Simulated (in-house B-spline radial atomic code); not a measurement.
## Two electrons outside the [Kr] 4d10 core: the radon ion Rn³⁸⁺

Computed with a B-spline radial code for spherical atoms: configuration interaction (CI) of the two valence electrons in the field of the frozen Dirac-Fock core, alone and with many-body perturbation theory for the core (screened one- and two-electron correlation potentials), Breit and QED terms; no-pair Dirac Hamiltonian, finite nucleus. Labels give the configuration (outer n counted up each series) and the leading LS term, or the jj pair where no LS term holds 70 %.

Command:
```bash
python run_mb.py task.json out
```
Settings (nuclear radius in fm, box in bohr, cutoff in hartree):
```
basis_form          3
Z                   86
core_configuration  [Kr] 4d10
rms_radius          5.6915
mass_number         222
speed_of_light      137.036
box_radius          2.25
lmax                6
intervals           55
virtual_cutoff      14792.0
```

Time taken, with all properties: 2.6 min on 1 thread of Arm Neoverse V1, with other jobs on the host.

Excitation energies (eV):

| level | purity of the LS term | CI alone | CI + MBPT + Breit + QED |
| --- | --- | --- | --- |
| 4f2 3H4 | 0.826 | 0 | 0 |
| 4f2 3F2 | 0.758 | 3.7395 | 3.5777 |
| 4f2 3H5 | 1.0 | 9.4783 | 9.2982 |
| 4f2 (5/2,7/2)4 | 0.448 (1G) | 11.52 | 11.349 |
| 4f2 3F3 | 1.0 | 11.731 | 11.506 |
| 4f2 3P0 | 0.822 | 13.994 | 13.494 |
| 4f2 (5/2,7/2)6 | 0.66 (3H) | 15.724 | 15.194 |
| 4f2 (5/2,7/2)2 | 0.45 (3P) | ? | ? |
| 4f2 3P1 | 1.0 | 20.088 | 19.462 |
| 4f2 (7/2,7/2)4 | 0.578 (3F) | 21.86 | 21.55 |
| 4f2 (7/2,7/2)6 | 0.657 (1I) | ? | ? |
| 4f2 (7/2,7/2)2 | 0.526 (3P) | 28.239 | 27.469 |
| 4f2 1S0 | 0.82 | 39.518 | 38.984 |

(1) Where does 4f2 (7/2,7/2)6 lie?

(2) Where does 4f2 (5/2,7/2)2 lie?

(3) What is the first ionisation energy?

## Answers

(1) 23.253 eV in CI alone and 22.557 eV with all corrections.

(2) 17.334 eV in CI alone and 16.742 eV with all corrections.

(3) 1643.6 eV to the 4f5/2 state of the next ion (1636.3 eV from CI alone). NIST lists 1660 ± 90 eV (tabulated theory).
